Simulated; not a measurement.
The numbers below are computed, except where a source is named.
Isoelectronic series with 41 electrons, all held in the configuration [Kr] 4d5, which need not be the ground one along the series. Level of theory: scalar-relativistic Kohn-Sham, PBEsol, spin-polarised, spherical densities, point nucleus; open shells are filled with parallel spins first (spin-orbit coupling, left out, can overturn this in heavy ions) (a radial shooting solver on a logarithmic mesh with Libxc functionals). Total energies (hartree) and orbital eigenvalues (hartree):

[
 {"ion": "Eu22+", "E (hartree)": "-10637.1906", "4d up": "-25.61095", "4p down": "-30.07452", "4p up": "-30.43584"},
 {"ion": "Lu30+", "E (hartree)": "-14099.7377", "4d up": "-42.90428", "4p down": "-48.94901", "4p up": "-49.38849"},
 {"ion": "Au38+", "E (hartree)": "-18142.5410", "4d up": "-64.34470", "4p down": "-72.28182", "4p up": "-72.79914"},
 {"ion": "Fr46+", "E (hartree)": "-22819.1231", "4d up": "-89.95669", "4p down": "-100.2040", "4p up": "-100.8000"},
 {"ion": "Am54+", "E (hartree)": "-28203.5819", "4d up": "-119.7820", "4p down": "-132.8826", "4p up": "-133.5591"},
 {"ion": "Lr62+", "E (hartree)": "-34403.6856", "4d up": "-153.8735", "4p down": "-170.5184", "4p up": "-171.2777"},
 {"ion": "Rg70+", "E (hartree)": "-41588.8409", "4d up": "-192.2909", "4p down": "-213.3447", "4p up": "-214.1901"}
]

Run times: 7 timed runs behind this took 0.18 to 2.8 s of wall time each (median 0.19 s), on one thread of Arm Neoverse V2. The hosts were shared with other jobs, which can slow a run.
